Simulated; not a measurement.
Valence configurations of neutral californium (all share [Rn]). Method: scalar-relativistic Kohn-Sham, PBEsol, spin-polarised, spherical densities, finite nucleus; open shells are filled with parallel spins first (spin-orbit coupling, left out, can overturn this in heavy ions); Fermi nuclear charge, rms radius 5.84 fm (estimated from 0.836 A^(1/3) + 0.57 fm); computed with a radial shooting solver on a logarithmic mesh with Libxc functionals. Energies are relative to 5f10 7s2; eigenvalues in eV for spin up.

valence	E (eV)	moment (Bohr magnetons)	e(5f)	e(6d)	e(7p)	e(7s)
5f10 7s2	0.000	4	-5.064	-	-	-4.081
5f9.5 6d0.5 7s2	1.295	5	-7.294	-1.602	-	-4.576
5f10 6d1 7s1	2.430	6	-4.585	-1.098	-	-4.363
5f10 7s1 7p1	2.642	6	-6.659	-	-1.899	-5.454
5f9 7s2 7p1	4.558	6	-12.209	-	-2.174	-6.328
5f9 7s1 7p2	7.714	8	-13.547	-	-2.905	-7.425
5f8 7s2 7p2	14.537	8	-19.710	-	-3.195	-8.312
5f7 6d2 7s2 7p1	20.131	10	-21.390	-6.455	-2.430	-7.535

NIST lists [Rn] 5f10 7s2 as the ground configuration; this level of theory agrees among the configurations tried. The energies are those of spherical high-spin densities, not of single terms. No valid solution was reached for [Rn] 5f12; [Rn] 5f11 6d1.

Time and hardware: 10 timed runs behind this (2 unconverged or failed) lasted 0.38 to 4.4 s of wall time each (median 0.42 s), on one thread (processor not recorded).
